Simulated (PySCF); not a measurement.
Point groups of optimised structures. Method used: PySCF, PBE0-D3(BJ)/def2-SVP geometry optimisation, gas phase, def2 core potentials past Kr. The symmetry is that of the one conformer found, every atom within 0.08 Å of its image; none is proved a minimum here. Atoms past krypton carry def2 core potentials.

**Question.** What symmetry has `[NH2:1][c:2]1[cH:3][cH:4][c:5]([I:6])[cH:7][cH:8]1`?

**Answer.** Cs; near-prolate asymmetric top; symmetry number 1; 2 operations, which sort the 14 atoms into 9 sets; dipole 3.71 D, in the ac plane, which is the mirror; A, B, C = 5609, 487.2, 448.4 MHz; heavy atoms equivalent by symmetry: C3/C8, C4/C7.

**Question.** Point group, rotor type and polarity of `[SiH+]` [singlet]?

**Answer.** C∞v; linear; symmetry number 1; dipole about the centre of mass 0.56 D, along the axis.

**Question.** Point group, rotor type and polarity of `[CH3:1][CH:2]([CH3:3])[CH2:4][CH:5]([CH3:6])[CH3:7]` with C1–C2–C4–C5 -57°, C2–C4–C5–C6 178° (2,4-dimethylpentane)?

**Answer.** C2; near-prolate asymmetric top; symmetry number 2; 2 operations, which sort the 23 atoms into 12 sets; this conformer is chiral (no improper operation); dipole 0.10 D, along b, the twofold axis; A, B, C = 4123, 1396, 1291 MHz.

**Question.** Point group, rotor type and polarity of `[CH3:1][CH2:2][CH2:3][C@:4]([CH3:5])([CH2:6][CH3:7])[O:8][CH3:9]` with C1–C2–C3–C4 171°, C2–C3–C4–C5 -177°, C3–C4–C6–C7 178°, C3–C4–O8–C9 -67°?

**Answer.** C1; asymmetric top; symmetry number 1; this conformer is chiral (no improper operation); dipole 1.06 D; A, B, C = 2039, 1044, 886.3 MHz.

**Question.** What symmetry has `[OH:1][c:2]1[cH:3][cH:4][n:5][cH:6][cH:7]1` with H–O1–C2–C3 180°?

**Answer.** Cs; asymmetric top; symmetry number 1; 2 operations, which sort the 12 atoms into 12 sets; dipole 2.85 D, in the ab plane, which is the mirror; A, B, C = 6008, 2648, 1838 MHz.

**Question.** Point group, rotor type and polarity of [Cd(tn)2]2+, `C1C[NH2]->[Cd+2]2(<-[NH2]C1)<-[NH2]CCC[NH2]->2`?

**Answer.** C2; near-prolate asymmetric top; symmetry number 2; 2 operations, which sort the 31 atoms into 16 sets; this conformer is chiral (no improper operation); dipole about the centre of mass 0.62 D, along b, the twofold axis.

**Question.** `[CH3:1][CH2:2][CH2:3][CH2:4][O:5][CH2:6][CH2:7][CH2:8][CH3:9]` with C1–C2–C3–C4 -178°, C2–C3–C4–O5 61°, C3–C4–O5–C6 -176°, C4–O5–C6–C7 -177°, O5–C6–C7–C8 61°: symmetry, top, dipole?

**Answer.** C2; near-prolate asymmetric top; symmetry number 2; 2 operations, which sort the 27 atoms into 14 sets; this conformer is chiral (no improper operation); dipole 0.96 D, along b, the twofold axis; A, B, C = 2786, 570.3, 512.1 MHz; heavy atoms equivalent by symmetry: C1/C9, C2/C8, C3/C7, C4/C6.

**Question.** Point group, rotor type and polarity of `[O-:1][n+:2]1[cH:3][cH:4][cH:5][cH:6][n:7]1`?

**Answer.** Cs; asymmetric top; symmetry number 1; 2 operations, which sort the 11 atoms into 11 sets; dipole 4.90 D, in the ab plane, which is the mirror; A, B, C = 6080, 2951, 1987 MHz; heavy atoms equivalent by symmetry: none.

**Question.** Point group, rotor type and polarity of `[CH3:1][S:2][Si:3]([S:4][CH3:5])([S:6][CH3:7])[S:8][CH3:9]` with C1–S2–Si3–S4 180°, S2–Si3–S4–C5 58°, S2–Si3–S6–C7 179°, S2–Si3–S8–C9 61°?

**Answer.** S4; prolate symmetric top; symmetry number 2; 4 operations, which sort the 21 atoms into 6 sets; dipole forbidden by symmetry (computed 0.01 D); A, B, C = 710.6, 622.0, 621.2 MHz.

Time and hardware: 9 timed runs behind this (PBE0-D3(BJ)/def2-SVP geometry optimisation; inputs of 2 to 31 atoms) took 0.76 s to 14 min of wall time each (median 81 s), on one thread of various Arm Neoverse and Intel Xeon processors (where recorded). Some hosts were shared, so the times are rough.
